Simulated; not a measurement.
Two members of one family (Same ligands, another metal), computed with an electronic-structure code in the gas phase; def2 core potentials for Au, no spin–orbit coupling. Binding counts from free atoms in the multiplicity of their measured ground term, without zero-point energy. Names give formal oxidation states. A dash marks a value that wasn't run or was left out as unsound. The structures are stationary points that may keep the symmetry of their start.

First: Cu(NCMe)(SH) (singlet, charge 0, PBE-D4/def2-SVP geometry).

```xyz
9

Cu   -0.956    0.297   -1.914
N    -0.201    0.134   -0.260
C     0.281    0.033    0.804
C     0.872   -0.088    2.123
H     0.430    0.663    2.809
H     1.968    0.082    2.077
H     0.688   -1.097    2.542
S    -1.870    0.530   -3.837
H    -1.214   -0.554   -4.344
```

```csv
level,HOMO (eV),LUMO (eV),gap (eV),vertical IE (eV),vertical triplet (eV),binding per atom (eV)
PBE-D4/def2-SVP,-4.04,-1.70,2.34,–,–,4.09
PBE-D4/def2-TZVP,-4.40,-1.93,2.47,7.50,3.92,4.02
PBE0-D4/def2-TZVP,-5.38,-1.02,4.36,7.48,4.17,3.88
HSE06-D4/def2-TZVP,-4.98,-1.40,3.58,–,–,3.88
ωB97X-V/def2-TZVP,-7.60,1.19,8.80,–,–,3.88
```

Metal–donor distances: 1 × N 1.82 Å, 1 × S 2.14 Å.

Second: Au(NCMe)(SH) (singlet, charge 0, PBE-D4/def2-SVP geometry).

Cartesian coordinates in Å:
```
Au 2.017 -0.453 -0.866
N 0.169 -0.024 -0.198
C -0.906 0.221 0.193
C -2.241 0.524 0.671
H -2.931 0.653 -0.188
H -2.236 1.460 1.265
H -2.619 -0.301 1.308
S 4.079 -0.928 -1.699
H 4.667 -1.154 -0.487
```

**Question.** Estimate how these quantities change from the first to the second (second minus first).

**Answer.** 
```tsv
level	Δ HOMO (eV)	Δ LUMO (eV)	Δ gap (eV)	Δ vertical IE (eV)	Δ vertical triplet (eV)	Δ binding per atom (eV)
PBE-D4/def2-SVP	-0.50	-0.09	0.42	–	–	-0.10
PBE-D4/def2-TZVP	-0.29	0.03	0.32	0.21	0.09	-0.04
PBE0-D4/def2-TZVP	-0.31	0.04	0.35	0.21	0.08	-0.03
HSE06-D4/def2-TZVP	-0.32	0.04	0.36	–	–	-0.03
ωB97X-V/def2-TZVP	-0.26	-0.09	0.17	–	–	-0.05
```

Metal–donor distances: 1 × N 2.01 Å, 1 × S 2.27 Å.

Time and hardware: 20 timed runs behind this (inputs of 9 atoms) took 0.65 to 24 s of wall time each (median 3.9 s), on 4 threads of Arm Neoverse V2 or Intel Xeon Platinum 8581C. For example: PBE-D4/def2-SVP single point (2 runs), 0.65 to 0.95 s each; PBE-D4/def2-TZVP single point (6 runs), 1.1 to 12 s each; PBE0-D4/def2-TZVP single point (6 runs), 1.6 to 24 s each; wB97X-V/def2-TZVP single point (2 runs), 5 to 7.5 s each; PBE-D4/def2-SVP relaxation (2 runs), 6.5 to 7 s each. This isn't a like-for-like benchmark. The hosts were shared, so the times are rough. The program was a development build.
